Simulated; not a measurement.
Consider the ligand exchange at the Si–C bond: `BC[SiH](O)F` + H₂Se → `O[SiH](F)[SeH]` + `BC`.

Isolated molecules relaxed with PBE0-D4/def2-TZVP; ΔE leaves out vibrations. CCSD(T)/CBS adds triple-zeta CCSD(T) − MP2 to the extrapolated MP2 energy (def2 sets, frozen cores). This one scheme is used for every species. DFT in def2-TZVPP. For Se outer-core shells are correlated without core-valence functions, which leaves a few kJ/mol of doubt a bond. Scalar relativity is left out up to krypton. Each species was taken in one conformer, which may not be the lowest.

```json
{"level": "LDA (SPW92)", "ΔE (kJ/mol)": "-40.1"}
{"level": "revPBE-D4", "ΔE (kJ/mol)": "-45.3"}
{"level": "r2SCAN-D4", "ΔE (kJ/mol)": "-45.5"}
{"level": "PBE", "ΔE (kJ/mol)": "-47.0"}
{"level": "MP2/def2-SVP", "ΔE (kJ/mol)": "-37.9"}
{"level": "HF/def2-TZVPP", "ΔE (kJ/mol)": "-48.6"}
{"level": "MP2/def2-TZVPP", "ΔE (kJ/mol)": "-44.6"}
{"level": "MP2/def2-QZVPP", "ΔE (kJ/mol)": "-47.2"}
```

(1) What does CCSD(T)/CBS give? (Estimate.)

Largest T1 diagnostic among the species: 0.012.

## Answers

(1) The program gave: -45.1 kJ/mol. The listed levels differ from it by 5.0, -0.2, -0.4, -1.9, 7.2, -3.5, 0.5, -2.1 kJ/mol.

In def2-TZVPP, CCSD(T) changes the Hartree–Fock value by +8.1 kJ/mol (the triples alone add +0.5 kJ/mol) and MP2 changes it by +3.9 kJ/mol. Leaving LDA and LC-ωPBE aside and taking each functional with its dispersion term where it has one, the values, not all of them listed here, spread over 4.3 kJ/mol, from BHLYP-D4 to CAM-B3LYP-D4. LDA lies +6.8 kJ/mol from PBE without D4.

CCSD(T)/CBS has its own doubt, a few kJ/mol and more with outer-core shells, so smaller differences from it don't rank the levels.

Wall times of runs on species here (3 to 11 atoms): revPBE-D4/def2-TZVPP single point (4 runs), 0.45 to 2 s each; PBE0-D4/def2-TZVP vibrational analysis (4 runs), 4.5 s to 2.2 min each. They ran on 2 to 4 threads of various AMD EPYC, Arm Neoverse and Intel Xeon processors (where recorded). Some hosts were shared, and the program was a development build.
